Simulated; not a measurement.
Tm4+, configuration [Xe] 4f11. All-electron calculation, scalar-relativistic Kohn-Sham, PBE, spin-unpolarised, spherical densities, finite nucleus; Fermi nuclear charge, rms radius 5.2256 fm. Program: a radial shooting solver on a logarithmic mesh with Libxc functionals.

Local quantities along the radius. ELF = 1/(1 + alpha^2) is the electron localisation function; alpha = (tau - tau_W)/tau_unif compares the Pauli kinetic energy density with that of the uniform gas. tau is taken from the large components.

```
   r/bohr * ELF (the largest magnitude, 0.999, reaches the edge; | marks zero)
0.0008358 |                                                      *
 0.001106 |                                                      *
 0.001452 |                                                      *
 0.001921 |                                                      *
 0.002521 |                                                      *
 0.003336 |                                                      *
 0.004378 |                                                      *
 0.005793 |                                                      *
 0.007604 |                                                      *
  0.01006 |                                                     *
  0.01321 |                                                  *
  0.01747 |                                        *
  0.02293 |                        *
  0.03035 |                 *
  0.03983 |                          *
   0.0527 |                                      *
  0.06917 |                                      *
  0.09153 |                        *
   0.1201 |                   *
    0.159 |                                  *
   0.2086 |                                      *
   0.2761 |                 *
   0.3624 |                   *
   0.4794 |                                      *
   0.6293 |                                 *
   0.8327 |                  *
    1.093 |                        *
    1.446 |                                  *
    1.898 |                          *
    2.511 |      *
    3.297 *
    4.362 *
```

On this mesh the ELF has minima near r = 0.030, 0.10, 0.32, 0.83 bohr, which separate the shells, and maxima near 0.060 (0.74), 0.18 (0.73), 0.48 (0.71), 1.4 (0.64).

Timing: the calculation behind this took 0.12 s (wall time) on one thread (processor not recorded).
